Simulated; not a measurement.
Reactions of `[SiH3]NCBCl`.

Computed with an electronic-structure code on PBE0-D4/def2-TZVP structures; ΔE is electronic, products minus reactants. CCSD(T)/CBS is the MP2 limit (def2-TZVPP, def2-QZVPP) plus CCSD(T) − MP2 in def2-TZVPP, frozen cores. This one scheme is used for every species. Functionals use def2-TZVPP. For Sc, Se outer-core shells are correlated without core-valence functions, which leaves a few kJ/mol of doubt a bond. Scalar relativity is left out up to krypton. Each species was taken in one conformer, which may not be the lowest. Close contacts that the SMILES don't draw, and that count in the energies: O···B 1.68 Å in `BCO`; B···O 1.69 Å in `OCBBCl`.

| reaction | ωB97X-V (kJ/mol) |
| --- | --- |
| `[SiH3]NCBCl` → `NCBCl` + `[SiH2]` | 282 |
| `[SiH3]NCBCl` + `N=C=O` → `O=C=NBCl` + `CN[SiH3]` | -106 |
| `[SiH3]NCBCl` + `C=C[SiH2]O` → `C=C[SiH2]O[SiH3]` + `NCBCl` | -68 |
| `[SiH3]NCBCl` + NH₃ → `NCBCl` + `N[SiH3]` | -6 |
| `[SiH3]NCBCl` + `[SiH3][SeH]` → `[SiH3][Se]BCl` + `CN[SiH3]` | -69 |
| `[SiH3]NCBCl` + `NCN` → `NCN[SiH3]` + `NCBCl` | -8 |
| `[SiH3]NCBCl` + `CNC=N` → `N=CNBCl` + `CCN[SiH3]` | -137 |
| `[SiH3]NCBCl` + `[OH][Sc]([F])[Cl]` → `[F][Sc]([Cl])[O][SiH3]` + `NCBCl` | -69 |
| `[SiH3]NCBCl` + `BCO` → `OCBBCl` + `CN[SiH3]` | 13 |
| `[SiH3]NCBCl` + H₂ → `CN[SiH3]` + `BCl` | -19 |

Question: Give the CCSD(T)/CBS values in the same order. (Estimate.)

Answer: The calculation gave: 272, -106, -70, -4, -76, -8, -143, -74, 13, -17 kJ/mol.

Largest T1 diagnostic: 0.018, for `N=C=O`.

Wall-clock times of runs on species here (2 to 13 atoms): PBE0-D4/def2-TZVPP single point (23 runs), 0.05 to 10 s each on 2 to 4 threads; PBE0-D4/def2-TZVP vibrational analysis (19 runs), 0.15 s to 5 min each on 2 to 4 threads, plus one NVIDIA H100 GPU for one of the runs. They ran on various AMD EPYC, Arm Neoverse and Intel Xeon processors (where recorded). Some hosts and some GPUs were shared, and the program was a development build.
